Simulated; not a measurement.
Kohn–Sham single points on `FC#C[TeH]`.

```yaml
crystal:
  periodic: [false, false, false]
  atoms:
    - {symbol: F, position_ang: [1.786033, -1.350909, 1.344524]}
    - {symbol: C, position_ang: [0.847190, -0.814946, 0.676711]}
    - {symbol: C, position_ang: [-0.032009, -0.294887, 0.046275]}
    - {symbol: Te, position_ang: [-1.590089, 0.426445, -1.015342]}
    - {symbol: H, position_ang: [-0.961326, 1.960698, -1.093667]}
basis:
  gaussian: {orbitals: def2-TZVPP}
hamiltonian: {xc: {name: revPBE}, dispersion: d4}
output: {orbitals: {seedname: orbitals}}
```

```sh
$ dft run in.yaml --threads 2 --pin off --events-out ev --progress --plain --max-ram 4352MiB
```

It prints (some lines left out):

```
Functional definition: revPBE
961 factors; their error is unknown
mean field evaluation 1: about -12089.7294 eV, gradient 6.3e1 eV
mean field evaluation 2: about -12019.4851 eV, gradient 1.4e2 eV
mean field evaluation 4: about -12096.6439 eV, gradient 3.4e1 eV
mean field evaluation 8: about -12099.2003 eV, gradient 3.0e-1 eV
mean field evaluation 16: about -12099.0709 eV, gradient 1.4e-4 eV
mean field -12099.07085697 eV, -444.6326529488 hartree, gradient 3.3e-5 eV, S^2 0.000000; 0 other end points of the search recorded, 0 dependent functions left out
reference -12099.07089690 eV, -444.6326544162 hartree; 23, 23 occupied and 134, 134 virtual orbitals, 961 factors
Total energy: -12099.36840187 eV, -444.6435875224 hartree
```

It took 1.6 s on 2 threads of an Arm Neoverse V1 on a shared host, with 0.15 GiB of host memory at the peak.

The same input with `hamiltonian: {xc: {name: PBE-QIDH}}` (abridged; 4.5 s):

```
Functional definition: PBE-QIDH
mean field evaluation 16: about -12078.9393 eV, gradient 4.0e-4 eV
mean field -12078.93932749 eV, -443.8928328860 hartree, gradient 8.9e-6 eV, S^2 0.000000
7 core orbitals not correlated: weight in the atoms' cores, before any rotation towards them, 1.000 or more for the frozen orbitals, at most 0.000 for the correlated occupied ones
second order -30.50295719 eV of doubles, -0.00000000 eV of singles
Total energy: -12089.10698987 eV, -444.2664875869 hartree
```

The same input with `hamiltonian: {xc: {name: wB97X-V}}` (abridged; 7 s):

```
Functional definition: wB97X-V
mean field evaluation 16: about -12097.1401 eV, gradient 3.4e-4 eV
mean field -12097.14010175 eV, -444.5616990031 hartree, gradient 4.2e-5 eV, S^2 0.000000
Total energy: -12097.14010013 eV, -444.5616989438 hartree
```

The same input with `hamiltonian: {xc: r2scan, dispersion: d4}` and forces (abridged; 4.2 s):

```
Functional definition: r2SCAN
mean field evaluation 16: about -12099.6248 eV, gradient 7.9e-4 eV
mean field -12099.62477459 eV, -444.6530090459 hartree, gradient 1.1e-5 eV, S^2 0.000000
Total energy: -12099.64829068 eV, -444.6538732463 hartree
Atom 0 force     0.179319    -0.094077     0.125259 eV/Å
Atom 1 force     0.152988    -0.122637     0.118609 eV/Å
Atom 2 force    -0.323766     0.211997    -0.237838 eV/Å
Atom 3 force    -0.019930    -0.040758     0.000298 eV/Å
Atom 4 force     0.011389     0.045476    -0.006329 eV/Å
Dipole moment:    -0.087809     0.077703    -0.070115 e Å
```

The same input with `hamiltonian: {xc: {name: B3LYP}, dispersion: d4}` and forces (abridged; 3 s):

```
Functional definition: B3LYP
mean field evaluation 16: about -12101.6655 eV, gradient 4.0e-4 eV
mean field -12101.66551179 eV, -444.7280047549 hartree, gradient 3.1e-5 eV, S^2 0.000000
Total energy: -12101.83636394 eV, -444.7342834554 hartree
Atom 0 force     0.331137    -0.186060     0.234727 eV/Å
Atom 1 force    -0.316117     0.174433    -0.223206 eV/Å
Atom 2 force     0.213834    -0.107511     0.148073 eV/Å
Atom 3 force    -0.253403     0.027173    -0.147634 eV/Å
Atom 4 force     0.024550     0.091964    -0.011959 eV/Å
Dipole moment:    -0.120983     0.082902    -0.089898 e Å
```

With the line `hamiltonian: {xc: {name: wB97M-V}}` and forces (abridged; 9 s):

```
Functional definition: wB97M-V
mean field evaluation 16: about -12097.0976 eV, gradient 3.6e-4 eV
mean field -12097.09759389 eV, -444.5601368683 hartree, gradient 7.9e-5 eV, S^2 0.000000
Total energy: -12097.09763315 eV, -444.5601383111 hartree
Atom 0 force     0.325468    -0.183659     0.230928 eV/Å
Atom 1 force    -0.547586     0.326878    -0.393499 eV/Å
Atom 2 force     0.369235    -0.214027     0.263560 eV/Å
Atom 3 force    -0.092240     0.217772    -0.111450 eV/Å
Atom 4 force    -0.054877    -0.146963     0.010461 eV/Å
Dipole moment:    -0.106334     0.084771    -0.082319 e Å
```

B3LYP takes the VWN-RPA correlation (the form of Gaussian; ORCA's B3LYP/G).
